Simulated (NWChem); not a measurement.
```
           SMILES   formula       geometry optimised at
-  --------------  --------  --------------------------
A      C1=COC=CO1    C4H4O2  B3LYP/6-31G* (spherical d)
B   N[Si@H]1C=CO1  C2H5NOSi  B3LYP/6-31G* (spherical d)
C   CC1=N[SiH2]O1  C2H5NOSi  B3LYP/6-31G* (spherical d)
D  C1(=O)CC(=O)C1    C4H4O2  B3LYP/6-31G* (spherical d)
```

Rank by solvation free energy in water, lowest first, as NWChem gives it at B3LYP/6-31G* with SMD on gas-phase geometries. Flexible species stand in one conformer each, which need not be the lowest.

D (-7.1 kcal/mol), C (-4.7 kcal/mol), B (-3.6 kcal/mol), A (-1.5 kcal/mol)
